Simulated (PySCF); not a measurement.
The numbers below are computed, except where a source is named.
# C2H8FGeSi

The system: C2H8FGeSi, a small molecule (built as: C site whose three back bonds go to CH2SiH3, GeH3, F); neutral, doublet. The structure, one conformer, was relaxed in the gas phase by PBE0-D3(BJ)/def2-SVP. No frequency run checks that it is a minimum.

SMILES: F[C]([GeH3])C[SiH3]

```tsv
atom	x (Å)	y (Å)	z (Å)
C1	-0.359	-0.918	-0.129
C2	0.615	-0.144	-0.926
Si3	1.813	0.886	0.146
Ge4	-2.124	-0.383	0.453
F5	0.180	-1.963	0.530
H6	0.087	0.552	-1.597
H7	1.219	-0.821	-1.559
H8	2.791	1.606	-0.727
H9	1.025	1.886	0.930
H10	2.556	0.002	1.090
H11	-2.095	0.290	1.843
H12	-3.023	-1.629	0.532
H13	-2.672	0.617	-0.580
```

EPR values by unrestricted B3LYP, IGLO-III on C F Si, def2-TZVP-core on Ge, pcH-1 on H (-core: s and p functions uncontracted, three tight s functions added).

Task: Predict g and the largest hyperfine couplings. Where does the spin sit?

Result: g = 2.0013, 2.0027, 2.0047. The spin sits on C1 (90 %, bonded to 1 C + 1 F + 1 Ge) by Mulliken populations.
```csv
atom,isotope,isotropic (MHz),"dipolar, principal values (MHz)"
F5,19F,129.6,"-216.7, -188.2, 404.9"
C1,13C,123.8,"-77.2, -73.6, 150.7"
Si3,29Si,-117.6,"-18.0, 8.5, 9.5"
H7,1H,78.2,"-4.9, -3.5, 8.4"
H11,1H,82.0,"-2.3, -2.1, 4.5"
H12,1H,26.4,"-3.1, -2.2, 5.3"
```

Task: How do the isotropic couplings move with BHandHLYP?

Result: F5 129.6 to 187.4 MHz, C1 123.8 to 161.1 MHz, Si3 -117.6 to -112.8 MHz, H7 78.2 to 79.9 MHz.

Hyperfine couplings lack scalar relativity, which matters from Cu on.

Timing: of two timed runs behind this (inputs of 13 atoms), the shorter took 81 s of wall time and the longer 88 s, on one thread of AMD EPYC 9R45. The hosts were shared with other jobs.
